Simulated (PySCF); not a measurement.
Compound: C6H6N2.
Cartesian coordinates in Å at the GFN2-xTB level; atoms count from 1:
```xyz
14
C6H6N2 angstrom
C      2.5932    1.1829   -0.8240
C      1.9512    0.2950   -0.3445
C      1.1129   -0.7510    0.2210
N     -0.2838   -0.4033    0.1309
C     -1.0026    0.3197    1.0410
C     -2.2545    0.4464    0.5140
N     -2.3156   -0.1730   -0.6935
C     -1.1261   -0.6638   -0.8968
H      3.1792    1.9477   -1.2389
H      1.2816   -1.6863   -0.3249
H      1.3799   -0.9007    1.2736
H     -0.5742    0.6646    1.9599
H     -3.1121    0.9384    0.9261
H     -0.8298   -1.2171   -1.7661
```

The calculation used B3LYP/def2-SVPD in PySCF (dipole) on a GFN2-xTB geometry, gas phase.

Masses are those of the commonest isotopes; rigid-rotor values at the optimised geometry. The values belong to one conformer with, in the numbering `[CH:1]#[C:2][CH2:3][n:4]1[cH:5][cH:6][n:7][cH:8]1`, C2–C3–N4–C5 -87°.

(1) Give the principal moments of inertia and the rotational constants in GHz.

(2) Classify the top.

(3) What does the inertial defect say?

(4) Give the other two planar moments, Paa and Pbb, and the rms extents of the mass along the axes.

(5) List the rotational levels J(Ka,Kc) to J = 3 (MHz).

(6) Predict some low-J microwave lines.

(7) Estimate the classical rotational partition function at 10 K, 50 K and 200 K.

Results:

(1) Ia = 92.17, Ib = 373.78, Ic = 386.42 u·Å²; 505379 MHz·u·Å²/I gives 5483, 1352 and 1308 MHz, that is A = 5.4828, B = 1.3521, C = 1.3078 GHz.

(2) A near-prolate asymmetric top; Ray's κ = -0.979.

(3) Not planar: Δ = Ic − Ia − Ib = -79.53 u·Å². For a rigid frame Δ = −2 Σ m c², so Σ m c² = 39.77 u·Å² lies off the ab plane: 9.14 from hydrogen and 30.62 from heavier atoms. The atom farthest from that plane is 1.69 Å away.

(4) Paa = Σ m a² = (Ib + Ic − Ia)/2 = 334.01 and Pbb = Σ m b² = (Ia + Ic − Ib)/2 = 52.41 u·Å². With the mass M = 106.05 u, the rms extents √(P/M) along a, b and c are 1.77, 0.70, 0.61 Å.

(5) Above 0(0,0):
J = 1: 1(0,1) 2660, 1(1,1) 6791, 1(1,0) 6835
J = 2: 2(0,2) 7979, 2(1,2) 12066, 2(1,1) 12199, 2(2,1) 24591, 2(2,0) 24592
J = 3: 3(0,3) 15958, 3(1,3) 19979, 3(1,2) 20245, 3(2,2) 32571, 3(2,1) 32573, 3(3,1) 53336, 3(3,0) 53336

(6) The dipole components are |μa| = 3.22 D, |μb| = 1.12 D, |μc| = 1.61 D. The squared components, which scale the intensities, stand as 1.00 : 0.12 : 0.25 (a : b : c). Some lines, for components of 0.1 D or more:

```
type  branch         J(Ka,Kc)    MHz  lower level (cm⁻¹)
   b       R  2(0,2) ← 1(1,1)   1189               0.227
   c       Q  2(1,2) ← 2(0,2)   4087               0.266
   b       Q  2(1,1) ← 2(0,2)   4220               0.266
   a       R  2(1,2) ← 1(1,1)   5276               0.227
   a       R  4(2,3) ← 3(2,2)  10639               1.086
   a       R  4(3,2) ← 3(3,1)  10640               1.779
   b       R  3(1,3) ← 2(0,2)  12000               0.266
   b       Q  4(2,3) ← 4(1,4)  12680               1.018
   b       R  2(2,1) ← 1(1,0)  17756               0.228
   c       Q  3(3,1) ← 3(2,1)  20763               1.087
   b       R  4(4,0) ← 3(3,1)  39710               1.779
```

(7) Point group C1, symmetry number σ = 1; q = (√π/σ)·√((kT/h)³/(ABC)), k/h = 20836.6 MHz/K: 1710 at 10 K, 19100 at 50 K, 153000 at 200 K.

GFN2-xTB frequencies: not computed here. These are rigid-rotor constants of the computed structure; measured ground-state constants (B0) also hold zero-point vibration. Quadrupole hyperfine structure (14N) is left out.

Time and hardware: the TDDFT B3LYP/def2-SVPD run behind this (14 atoms in its input) took 62 s of wall time on one thread of Arm Neoverse N1, with a peak memory of 0.84 GiB. The host was shared with other jobs.
